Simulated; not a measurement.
Isolated molecules relaxed with PBE0-D4/def2-TZVP; ΔE leaves out vibrations. CCSD(T)/CBS is the MP2 limit (def2-TZVPP, def2-QZVPP) plus CCSD(T) − MP2 in def2-TZVPP, frozen cores. Functionals use def2-TZVPP. One conformer a species, not always the lowest.

Consider the isomerisation: `C[Si]C(C)C` → `C1CC[SiH2]C1`.

(1) Is it downhill or uphill in electronic energy at CCSD(T)/CBS, and by how much? (Estimate.)

(2) What do these levels give: ωB97M-V, PBE, SCS-MP2/def2-TZVPP, HF/def2-QZVPP, HF/CBS(def2), MP2/CBS(def2)? (Estimate.)

Largest T1 diagnostic among the species: 0.011.

Answers

(1) The calculation gave: Downhill: ΔE = -156.3 kJ/mol.

(2) The program gave: ωB97M-V -152.9, PBE -151.8, SCS-MP2/def2-TZVPP -163.9, HF/def2-QZVPP -162.9, HF/CBS(def2) -162.9, MP2/CBS(def2) -169.6 kJ/mol.

From PBE to PBE0 (25 % exact exchange), in def2-TZVPP and without D4, ΔE moves by −13.1 kJ/mol.

Wall-clock times of runs on species here: CCSD(T)/def2-TZVPP single point (2 runs), 8.1 to 18 min each. They ran on 4 threads of Arm Neoverse V1 or Intel Xeon Platinum 8488C. Shared hosts; development build.
